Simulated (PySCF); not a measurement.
# Ra(NCS)2 at several levels of theory

Computed with PySCF 2.14.0 (density fitting, no spin-orbit coupling) at the geometry relaxed with B3LYP:

```xyz
7
Ra(NCS)2 (singlet)
Ra    0.0000    0.0000    0.0000
N     0.0000    0.0000    2.6306
C     0.0000    0.0000    3.8299
S     0.0000    0.0000    5.4361
N     0.0000    0.0000   -2.6306
C     0.0000    0.0000   -3.8299
S     0.0000    0.0000   -5.4361
```

```
level                                                        basis    state  HOMO (eV)  gap (eV)  charge on Ra1 (e)  dipole about the centre of mass (D)  largest force component (eV/Å)
B3LYP     Ra CRENBL with ECP78, N def2-SVP, C def2-SVP, S def2-SVP  singlet      -5.67      2.81               1.35                                 0.00                            0.00
  PBE                                                     the same  singlet      -4.88      1.72               1.29                                 0.00                            1.35
 TPSS                                                     the same  singlet      -4.97      2.00               1.35                                 0.00                            0.98
TPSSh                                                     the same  singlet      -5.40      2.63               1.39                                 0.00                            0.39
B3LYP  Ra CRENBL with ECP78, N def2-TZVP, C def2-TZVP, S def2-TZVP  singlet      -5.96      3.06               1.56                                 0.00                            1.01
B3LYP     Ra cc-pVDZ-X2C, N x2c-SVPall, C x2c-SVPall, S x2c-SVPall  singlet      -5.70      2.73               1.23                                 0.00                            0.05
```

Charges are Mulliken's, which hang on the basis. The relaxation used the grid (50, 194), these runs (75, 302) or, all-electron (x2c bases, spin-free X2C Hamiltonian), (99, 590).

**Question.** What does PBE0 with Ra CRENBL with ECP78, N def2-SVP, C def2-SVP, S def2-SVP give here?

**Answer.** state singlet, HOMO (eV) -5.99, gap (eV) 3.38, charge on Ra1 (e) 1.40, dipole about the centre of mass (D) 0.00, largest force component (eV/Å) 0.27. Time: 4.9 s on 4 threads of Intel(R) Xeon(R) 6975P-C (Granite Rapids), with other jobs on the host, from an already converged density.

In the first row's basis the gap widens with exact exchange: 1.7 to 2.0 eV for PBE, TPSS (none); 2.6 to 3.4 eV for TPSSh, B3LYP, PBE0 (a fixed share).

A frequency check found unstable modes (2, the lowest at -33 cm⁻¹), so the relaxed geometry is a saddle point, or these are noise.
